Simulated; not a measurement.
Born–Oppenheimer molecular dynamics of BH$_{5}$O$_{2}$Si (9 atoms, charge 0, multiplicity 1). It starts at the highest image of a converged band. Of that band: Neighbouring images differ by up to 2.9 eV, so the band resolves the path poorly. A vibrational analysis at the climbing image gives one clearly imaginary mode, 1568i cm⁻¹: a first-order saddle point.

Method: UKS CAM-B3LYP-D4/6-31G.

| Item | Value |
| --- | --- |
| ensemble | NVE (velocity Verlet) |
| time step | 0.5 fs |
| steps asked | 123 |
| starting velocities drawn for | 300 K |
| seed | 9515 |

Frames 2.5 fs apart, positions in Å, forces in eV/Å.

Velocities at 10.0 fs (Å/ps):

```
O -1.28 1.49 1.33
B -6.48 -3.31 0.12
O -0.27 0.21 -0.51
Si 4.93 0.00 0.06
H 10.99 -3.02 -7.71
H -0.43 1.65 1.36
H -6.39 10.48 1.71
H 0.01 2.87 -19.23
H -47.57 -3.32 7.83
```

```xyz
9
Properties=species:S:1:pos:R:3:forces:R:3 time_fs=10.0 energy_less_start_eV=0.044 T=254
O -2.209 -0.643 0.389 2.38 0.41 -0.52
B -1.084 0.194 0.391 -0.98 -1.96 -0.77
O 0.069 -0.259 -0.212 0.27 -1.05 -0.01
Si 1.979 -0.208 -0.636 0.38 -0.23 -1.43
H -3.006 -0.287 0.748 -1.25 0.42 0.57
H -1.072 1.251 0.825 -0.08 1.20 0.61
H 1.984 1.052 -1.519 0.12 -0.14 0.38
H 2.812 0.134 0.541 0.03 0.48 0.68
H 0.508 -1.243 -0.710 -0.89 0.85 0.51
9
Properties=species:S:1:pos:R:3:forces:R:3 time_fs=12.5 energy_less_start_eV=-0.260 T=588
O -2.208 -0.639 0.391 1.12 0.31 -0.24
B -1.102 0.181 0.389 -0.31 -0.15 -0.19
O 0.069 -0.261 -0.213 0.01 -1.71 -0.17
Si 1.992 -0.209 -0.638 0.79 -0.39 -1.97
H -3.022 -0.280 0.748 -0.51 0.07 0.24
H -1.076 1.282 0.842 -0.06 -0.08 0.04
H 1.971 1.073 -1.502 0.06 -0.10 0.45
H 2.815 0.159 0.519 0.14 0.70 1.06
H 0.359 -1.218 -0.671 -1.25 1.34 0.78
9
Properties=species:S:1:pos:R:3:forces:R:3 time_fs=15.0 energy_less_start_eV=-0.575 T=935
O -2.202 -0.634 0.393 -1.53 0.31 0.44
B -1.122 0.168 0.387 0.68 2.01 0.50
O 0.069 -0.269 -0.215 -1.02 1.19 1.27
Si 2.006 -0.210 -0.644 1.57 -0.40 -1.30
H -3.064 -0.270 0.761 1.37 -0.69 -0.55
H -1.083 1.310 0.863 -0.07 -1.10 -0.42
H 1.962 1.090 -1.460 -0.03 0.16 0.32
H 2.824 0.223 0.556 -0.34 0.53 0.52
H 0.140 -1.132 -0.595 -0.64 -2.02 -0.78
9
Properties=species:S:1:pos:R:3:forces:R:3 time_fs=17.5 energy_less_start_eV=-0.762 T=1138
O -2.202 -0.627 0.395 -0.77 -0.76 -0.23
B -1.138 0.166 0.387 1.57 2.81 0.74
O 0.065 -0.273 -0.212 -1.68 -0.07 0.78
Si 2.024 -0.212 -0.652 1.55 -0.37 -0.28
H -3.041 -0.295 0.748 0.00 -0.19 0.01
H -1.094 1.280 0.862 -0.11 -0.61 -0.23
H 1.951 1.116 -1.399 -0.13 0.32 0.10
H 2.813 0.317 0.623 -0.80 0.06 -0.22
H -0.118 -1.148 -0.558 0.37 -1.19 -0.69
9
Properties=species:S:1:pos:R:3:forces:R:3 time_fs=20.0 energy_less_start_eV=-0.447 T=796
O -2.204 -0.624 0.397 0.87 -1.43 -0.99
B -1.146 0.177 0.390 1.77 1.38 0.23
O 0.054 -0.277 -0.207 -3.45 -3.85 -0.74
Si 2.045 -0.214 -0.661 1.30 0.05 0.34
H -3.023 -0.331 0.737 -1.71 0.40 0.70
H -1.112 1.221 0.851 -0.05 1.16 0.51
H 1.932 1.160 -1.331 -0.19 0.19 -0.05
H 2.756 0.416 0.679 -0.88 -0.36 -0.60
H -0.347 -1.229 -0.560 2.34 2.45 0.59
9
Properties=species:S:1:pos:R:3:forces:R:3 time_fs=22.5 energy_less_start_eV=-0.554 T=912
O -2.204 -0.625 0.395 -1.30 -0.41 0.01
B -1.144 0.197 0.396 1.04 0.79 0.34
O 0.031 -0.295 -0.203 -3.12 -2.92 -0.60
Si 2.069 -0.217 -0.669 0.76 0.76 0.58
H -3.080 -0.350 0.757 0.88 -0.31 -0.33
H -1.133 1.224 0.866 0.05 1.49 0.62
H 1.902 1.214 -1.266 -0.15 -0.18 -0.15
H 2.647 0.493 0.701 -0.66 -0.64 -0.61
H -0.445 -1.184 -0.534 2.50 1.42 0.15
9
Properties=species:S:1:pos:R:3:forces:R:3 time_fs=25.0 energy_less_start_eV=-0.661 T=1031
O -2.208 -0.628 0.394 -0.97 0.31 0.23
B -1.137 0.223 0.404 -0.23 1.57 1.21
O -0.003 -0.322 -0.202 0.40 2.86 1.37
Si 2.094 -0.218 -0.677 0.05 1.28 0.53
H -3.098 -0.383 0.764 1.24 -0.25 -0.46
H -1.151 1.304 0.913 0.18 -0.30 -0.25
H 1.864 1.257 -1.210 -0.05 -0.52 -0.29
H 2.500 0.534 0.688 -0.27 -0.71 -0.27
H -0.410 -1.080 -0.509 -0.34 -4.25 -2.08
9
Properties=species:S:1:pos:R:3:forces:R:3 time_fs=27.5 energy_less_start_eV=-0.869 T=1256
O -2.215 -0.631 0.393 2.06 0.52 -0.60
B -1.131 0.256 0.417 -1.09 0.32 0.88
O -0.037 -0.342 -0.197 0.15 0.20 -0.18
Si 2.120 -0.216 -0.683 -0.62 1.33 0.27
H -3.058 -0.427 0.750 -1.39 0.43 0.63
H -1.158 1.372 0.947 0.29 -1.15 -0.66
H 1.823 1.271 -1.172 0.07 -0.58 -0.47
H 2.337 0.533 0.660 0.16 -0.52 0.35
H -0.369 -1.170 -0.583 0.36 -0.54 -0.22
9
Properties=species:S:1:pos:R:3:forces:R:3 time_fs=30.0 energy_less_start_eV=-0.528 T=885
O -2.215 -0.630 0.390 0.97 1.22 0.11
B -1.131 0.290 0.436 -1.41 -2.03 -0.21
O -0.070 -0.360 -0.192 0.45 -2.63 -2.06
Si 2.144 -0.212 -0.688 -1.06 1.04 0.14
H -3.080 -0.452 0.765 -0.35 0.24 0.21
H -1.148 1.379 0.946 0.32 -0.53 -0.35
H 1.785 1.251 -1.162 0.17 -0.38 -0.59
H 2.183 0.501 0.653 0.44 -0.28 0.78
H -0.318 -1.308 -0.675 0.46 3.35 1.98
9
Properties=species:S:1:pos:R:3:forces:R:3 time_fs=32.5 energy_less_start_eV=-0.521 T=874
O -2.212 -0.626 0.387 -1.27 1.72 1.20
B -1.138 0.313 0.453 -1.08 -4.25 -1.44
O -0.101 -0.387 -0.194 1.52 -0.18 -1.05
Si 2.166 -0.205 -0.693 -1.22 0.76 0.55
H -3.120 -0.461 0.790 1.56 -0.06 -0.63
H -1.119 1.358 0.925 0.28 0.79 0.29
H 1.758 1.209 -1.186 0.20 -0.03 -0.56
H 2.055 0.452 0.689 0.62 -0.23 0.49
H -0.244 -1.269 -0.662 -0.61 1.46 1.16
9
Properties=species:S:1:pos:R:3:forces:R:3 time_fs=35.0 energy_less_start_eV=-0.214 T=543
O -2.213 -0.615 0.389 -0.31 1.42 0.77
B -1.151 0.313 0.462 -0.26 -4.08 -1.72
O -0.126 -0.411 -0.199 2.44 7.20 2.71
Si 2.186 -0.197 -0.697 -1.29 0.49 1.15
H -3.085 -0.471 0.786 -0.01 0.16 0.02
H -1.074 1.375 0.918 0.14 0.44 0.20
H 1.743 1.165 -1.243 0.18 0.27 -0.39
H 1.963 0.389 0.751 0.77 -0.19 -0.19
H -0.208 -1.185 -0.602 -1.65 -5.72 -2.55
9
Properties=species:S:1:pos:R:3:forces:R:3 time_fs=37.5 energy_less_start_eV=-0.395 T=735
O -2.215 -0.599 0.393 0.37 0.58 0.12
B -1.165 0.292 0.463 0.64 -1.81 -1.09
O -0.142 -0.416 -0.197 2.00 -0.56 -1.34
Si 2.202 -0.187 -0.699 -1.41 0.23 1.35
H -3.054 -0.472 0.784 -1.75 0.38 0.78
H -1.021 1.413 0.920 -0.20 -0.98 -0.32
H 1.738 1.135 -1.323 0.19 0.31 -0.09
H 1.917 0.316 0.804 0.85 0.00 -0.67
H -0.258 -1.327 -0.635 -0.69 1.87 1.25
```

Of the whole run (62 fs, mean temperature of the second half 842 K): The conserved energy stayed within 0.58 meV per atom of its start (net change -0.45 meV per atom), so the integration is sound. The system heated up, since it started high on the potential surface and ran downhill. A run of 0.061 ps of so small a system gives no equilibrium averages. The orbitals stay closed-shell, which can raise the energy where a bond breaks towards radicals; this wasn't checked here. Limits of this set-up: no polarisation functions.

The run took 6.4 min on 1 thread of Arm Neoverse V2 (shared host), peak memory 0.16 GiB.
